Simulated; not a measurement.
A set of 12 reactions (group exchange), with CCSD(T)/CBS values in kJ/mol:

| reaction | ΔE |
| --- | --- |
| `C[O][SnH]([Cl])[O][SiH3]` + `O=C(O)O` → `C[O][SnH]([OH])[Cl]` + `O=C(O)O[SiH3]` | 25.4 |
| `B[SiH](F)S` + `NC#CN` → `N[SiH](F)S` + `BC#CN` | -246.7 |
| `C[SiH](F)CS` + `CC1C=C1F` → `CC1(C)C=C1F` + `F[SiH2]CS` | 42.5 |
| `C/C(O)=C/CCl` + `[NH2][GeH2][OH]` → `[NH2][GeH]([OH])[CH2]Cl` + `C=C(C)O` | -31.5 |
| `[CH3][AlH][O]CS` + GeH₄ → `[CH3][AlH][GeH3]` + `OCS` | 138.3 |
| `C/C=[C](\N)[AlH2]` + `CC[SiH2]F` → `C[CH]([AlH2])[SiH2]F` + `C/C=C/N` | -6.9 |
| `B[Te]C` + `O[SiH3]` → `C[Te][SiH2]O` + BH₃ | 31.2 |
| `O[SiH2]CS` + `C[O][Al]([NH2])[SiH3]` → `[NH2][Al]([SiH3])[SiH2]O` + `COCS` | 212.6 |
| `BC[SiH](C)Cl` + `[CH3][AlH2]` → `B[CH2][AlH][CH3]` + `C[SiH2]Cl` | -20.2 |
| `C[CH2][Cd][CH2]C` + `CC(O)=S` → `C[CH2][Cd][CH3]` + `CCC(O)=S` | 6.2 |
| `CSB(N)F` + `C=C([SiH3])CF` → `CSB(F)[SiH3]` + `C=C(N)CF` | 160.0 |
| `O[SiH](F)[SiH2]Br` + SiH₄ → `O[SiH](F)[SiH2][SiH3]` + HBr | 87.4 |

Gas-phase electronic energies from the program, PBE0-D4/def2-TZVP geometries. CCSD(T)/CBS is the MP2 limit (def2-TZVPP, def2-QZVPP) plus CCSD(T) − MP2 in def2-TZVPP, frozen cores. This one scheme is used for every species. Double bonds are as drawn, so ΔE can hold a change between cis and trans. DFT in def2-TZVPP. B3LYP here is the variant with VWN-RPA as its local correlation; programs differ in this. def2 core potentials past Kr. For Br, Cd, Ge, Sn, Te outer-core shells are correlated without core-valence functions, which leaves a few kJ/mol of doubt a bond. Scalar relativity is left out up to krypton. One conformer a species, not always the lowest. Close contacts that the SMILES don't draw, and that count in the energies: S···B 2.08 Å in `B[SiH](F)S`; S···Al 2.56 Å in `[CH3][AlH][O]CS`; F···Al 2.07 Å in `C[CH]([AlH2])[SiH2]F`.

Task: Give the mean, mean absolute and largest difference (level minus CCSD(T)/CBS, kJ/mol) for: r2SCAN-D4, PBE0-D4, ωB97X-V, B2PLYP, PBE, PBE0, B3LYP, MP2/def2-TZVPP, SCS-MP2/def2-TZVPP, CCSD(T)/def2-TZVPP, HF/def2-QZVPP, SCS-MP2/def2-QZVPP, HF/CBS(def2), MP2/CBS(def2). (An estimate is asked.)

Result: the program gave:
```
             level  mean  mean absolute  largest
         r2SCAN-D4   0.5            5.5     11.1
           PBE0-D4  -0.9            7.3     26.9
           ωB97X-V  -0.4            3.7      9.2
            B2PLYP   0.5            2.6      4.9
               PBE  -2.5           13.3     38.1
              PBE0  -1.3            8.6     26.6
             B3LYP  -1.0            5.0    -10.2
    MP2/def2-TZVPP   3.1            3.6     11.5
SCS-MP2/def2-TZVPP   2.1            3.6      8.4
CCSD(T)/def2-TZVPP   0.1            2.1      5.7
     HF/def2-QZVPP  -0.3           11.7    -55.0
SCS-MP2/def2-QZVPP   2.1            4.5     10.1
      HF/CBS(def2)  -0.2           11.7    -55.3
     MP2/CBS(def2)   3.0            4.1     15.3
```

The largest T1 diagnostic in the set is 0.017, for `CC(O)=S` (customary mark 0.02).

CCSD(T)/CBS is a level of theory with its own doubt, and the functionals carry their triple-zeta basis error, so these figures describe this set and don't rank the functionals.

Wall times of runs on species here (2 to 15 atoms): PBE0-D4/def2-TZVPP single point (48 runs), 0.45 to 15 s each on 2 to 4 threads, plus one NVIDIA H100 GPU for 3 of the runs; r2SCAN-D4/def2-TZVPP single point (48 runs), 0.9 to 12 s each on 2 to 4 threads, plus one NVIDIA H100 GPU for 3 of the runs; MP2/def2-QZVPP single point (41 runs), 4.3 to 52 s each on 2 to 4 threads, plus one NVIDIA H100 GPU for 5 of the runs; PBE0-D4/def2-TZVP relaxation (48 runs), 2 s to 3.6 min each on 2 to 4 threads, plus one NVIDIA H100 GPU for 6 of the runs; CCSD(T)/def2-TZVPP single point (48 runs), 0.85 s to 7.8 min each on 2 to 4 threads, plus one NVIDIA H100 GPU for 7 of the runs; PBE0-D4/def2-TZVP vibrational analysis (33 runs), 3.5 s to 4 min each on 2 to 4 threads, plus one NVIDIA H100 GPU for 2 of the runs. They ran on various AMD EPYC, Arm Neoverse and Intel Xeon processors (where recorded). Some hosts and some GPUs were shared with other jobs. The program was a development build.
